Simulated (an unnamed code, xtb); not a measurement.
**Relative energy of two isomers of C2H4BCl**

We compare X, `B/C=C\Cl`, a singlet, with Y, `BC(=C)Cl`, a singlet. Both are isolated molecules in the gas phase, relaxed with PBE0-D3(BJ)/def2-SVP; the shapes shown needn't be the lowest conformers.

X (Å):

```xyz
8

C    -0.8784   -0.0073    1.8024
C     0.4643   -0.0844    1.7190
B    -1.7865    0.9590    1.0197
Cl    1.4646    0.8829    0.7163
H    -1.3176    1.7511    0.2397
H    -2.9830    0.9260    1.1866
H    -1.3104   -0.7248    2.5104
H     1.0555   -0.7964    2.3047
```

Y (Å):

```json
{"atom": "C", "x (Å)": "-0.2104", "y (Å)": "0.3752", "z (Å)": "1.4297"}
{"atom": "C", "x (Å)": "-0.6173", "y (Å)": "-0.4824", "z (Å)": "2.3838"}
{"atom": "B", "x (Å)": "-1.2116", "y (Å)": "1.2069", "z (Å)": "0.5968"}
{"atom": "Cl", "x (Å)": "1.5002", "y (Å)": "0.5547", "z (Å)": "1.1229"}
{"atom": "H", "x (Å)": "-0.8434", "y (Å)": "1.9741", "z (Å)": "-0.2560"}
{"atom": "H", "x (Å)": "-2.3883", "y (Å)": "1.0624", "z (Å)": "0.8299"}
{"atom": "H", "x (Å)": "-1.6874", "y (Å)": "-0.5945", "z (Å)": "2.5755"}
{"atom": "H", "x (Å)": "0.0802", "y (Å)": "-1.0773", "z (Å)": "2.9813"}
```

Runs give these differences E(Y) − E(X): GFN2-xTB −0.003 eV; HF/STO-3G −0.129 eV (at GFN2-xTB geometries); r2SCAN-D4/def2-SVP +0.042 eV (at GFN2-xTB geometries).

Estimate E(Y) − E(X) at the level CCSD(T)/def2-TZVP.

Too close to call at this level: CCSD(T)/def2-TZVP gives E(Y) − E(X) = −0.044 eV.

How the difference moves with the method:

```csv
level,geometry,E(Y) − E(X) (eV),departure from the last row (eV),"job, with rough time for the two"
GFN2-xTB,GFN2-xTB,−0.003,+0.041,optimisation
HF/STO-3G,GFN2-xTB,−0.129,−0.085,"single point, 0.54 s"
r2SCAN-D4/def2-SVP,GFN2-xTB,+0.042,+0.087,"single point, 3.6 s"
PBE0-D3(BJ)/def2-SVP,PBE0-D3(BJ)/def2-SVP,+0.028,+0.072,"optimisation, 33 s"
HF/def2-TZVP,PBE0-D3(BJ)/def2-SVP,−0.069,−0.025,part of the CCSD(T) run
MP2/def2-TZVP,PBE0-D3(BJ)/def2-SVP,−0.029,+0.015,part of the CCSD(T) run
CCSD(T)/def2-TZVP,PBE0-D3(BJ)/def2-SVP,−0.044,,"single point, 60 s"
```

As drawn, both hold the same kinds of bond in the same numbers.

r2SCAN-D4/def2-SVP, PBE0-D3(BJ)/def2-SVP put the two in the other order. GFN2-xTB finds them nearly level. The largest departure from CCSD(T)/def2-TZVP is that of r2SCAN-D4/def2-SVP, 0.087 eV.

With harmonic frequencies from PBE0-D3(BJ)/def2-SVP (ideal gas, rigid rotor, one conformer each, 298.15 K, 1 atm): on the last row, ΔE + ΔZPE = −0.058, ΔH = −0.056, ΔG = −0.057 eV.

The correlated steps freeze 8 core orbitals. Run with the unnamed code, xtb 6.7.1; the last row on 2 threads of Intel(R) Xeon(R) Processor @ 2.50GHz (Skylake/Cascade Lake) on a shared host.
